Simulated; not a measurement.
Reaction (cleavage of the Ge–B bond): `C[B]([GeH3])[AlH][F]` + `[NH2][GeH3]` → `[GeH3][NH][GeH3]` + `C[BH][AlH][F]`

Program: an electronic-structure code. Geometries: PBE0-D4/def2-TZVP. ΔE: electronic, gas phase. CCSD(T)/CBS is the MP2 limit (def2-TZVPP, def2-QZVPP) plus CCSD(T) − MP2 in def2-TZVPP, frozen cores. Functionals use def2-TZVPP. For Ge outer-core shells are correlated without core-valence functions, which leaves a few kJ/mol of doubt a bond. Scalar relativity is left out up to krypton. One conformer a species, not always the lowest.

`C[B]([GeH3])[AlH][F]`:

```xyz
12

C    -0.414   -0.955    1.389
B     0.005   -0.248    0.068
Ge    0.040    1.827    0.057
Al    0.451   -1.229   -1.765
F     2.048   -1.509   -2.111
H    -0.265   -0.382    2.308
H    -1.512   -1.024    1.264
H    -0.069   -1.981    1.531
H    -0.721    2.470    1.236
H    -0.501    2.442   -1.250
H     1.517    2.265    0.163
H    -0.578   -1.676   -2.889
```

`[NH2][GeH3]`:

Z-matrix (Å, degrees):
```
Ge
N 1 1.843
H 1 1.536 2 106.9
H 1 1.548 2 114.5 3 -120.5
H 1 1.536 2 106.8 3 119.0
H 2 1.011 1 113.7 3 59.1
H 2 1.011 1 113.6 3 -176.9
```

`[GeH3][NH][GeH3]`:

Z-matrix (Å, degrees):
```
Ge
N 1 1.837
H 1 1.538 2 108.1
H 1 1.546 2 113.1 3 120.6
H 1 1.536 2 106.5 3 -119.6
Ge 2 1.837 1 123.9 3 164.1
H 2 1.010 1 113.9 3 -49.7
H 6 1.538 2 108.1 1 -164.1
H 6 1.546 2 113.1 1 75.3
H 6 1.536 2 106.5 1 -44.5
```

`C[BH][AlH][F]`:

Cartesian coordinates in Å:
```
C 0.339 0.872 1.112
B 0.254 0.463 -0.385
Al -0.406 -1.423 -1.130
F -2.041 -1.651 -1.309
H -0.635 1.376 1.263
H 0.382 0.071 1.852
H 1.092 1.632 1.338
H 0.527 1.323 -1.183
H 0.489 -2.664 -1.559
```

```tsv
level	ΔE (kcal/mol)
revPBE-D4	1.7
PBE0-D4	0.9
B2PLYP	-2.1
BHLYP	-3.0
```

Question: What does CCSD(T)/CBS give? (Best estimate.)

Answer: The calculation gave: -1.1 kcal/mol. The listed levels differ from it by 2.8, 2.0, -1.0, -1.9 kcal/mol.

Largest T1 diagnostic among the species: 0.013.

In def2-TZVPP, CCSD(T) changes the Hartree–Fock value by +4.4 kcal/mol (the triples alone add +0.5 kcal/mol) and MP2 changes it by +3.4 kcal/mol. Leaving LDA and LC-ωPBE aside and taking each functional with its dispersion term where it has one, the values, not all of them listed here, spread over 5.0 kcal/mol, from BHLYP-D4 to PBE-D4.

CCSD(T)/CBS has its own doubt, a few kJ/mol and more with outer-core shells, so smaller differences from it don't rank the levels.

Wall times of runs on species here (7 to 12 atoms): revPBE-D4/def2-TZVPP single point (4 runs), 1.1 to 3.4 s each; PBE0-D4/def2-TZVPP single point (4 runs), 1.4 to 6 s each; BHLYP-D4/def2-TZVPP single point (4 runs), 1.4 to 6 s each; MP2/def2-QZVPP single point (4 runs), 9 to 63 s each; PBE0-D4/def2-TZVP relaxation (4 runs), 9 to 54 s each; PBE0-D4/def2-TZVP vibrational analysis (4 runs), 38 s to 4.2 min each. They ran on 2 to 4 threads of Arm Neoverse V1 or Arm Neoverse V2 (where recorded). Some hosts were shared, so the times are rough. The program was a development build.
